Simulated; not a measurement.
The gradient vanishes at this geometry of GeH4Si2.

```xyz
7

Ge     1.6771     0.5929     0.2133
Si     1.5472    -1.3790    -0.6855
Si    -0.7364    -0.2605    -0.0929
H      1.3887     1.9822     0.8579
H     -1.2962    -0.1970     1.2954
H     -1.2082    -1.5612    -0.6784
H     -1.3722     0.8227    -0.9098
```
Charge 0, spin multiplicity 1.

Is this stationary point a minimum or a saddle point for PBE/def2-TZVP, restricted? Give the evidence from the Hessian.

First-order saddle, 74i cm⁻¹. Vibrational wavenumbers (cm⁻¹): 74i, 150, 248, 264, 360, 426, 496, 508, 826, 871, 918, 1984 (the lowest ones). The lowest imaginary mode moves mainly H6, H7, H5, H4. Stepping along it and relaxing lowers the energy by 3.26 kcal/mol: the bonds are kept (that point against this one: Si–Si 2.47 against 2.61 Å; sorted bond angles differing by up to 31°; H–Si–Ge–Si torsions 85/180° against 0/123/124°), and the point group is then Cs (minimum). Another start of this set ends 6.98 kcal/mol lower than the final point (bonds 1 Ge–Si, 4 H–Si, 1 Si–Si; Cs).
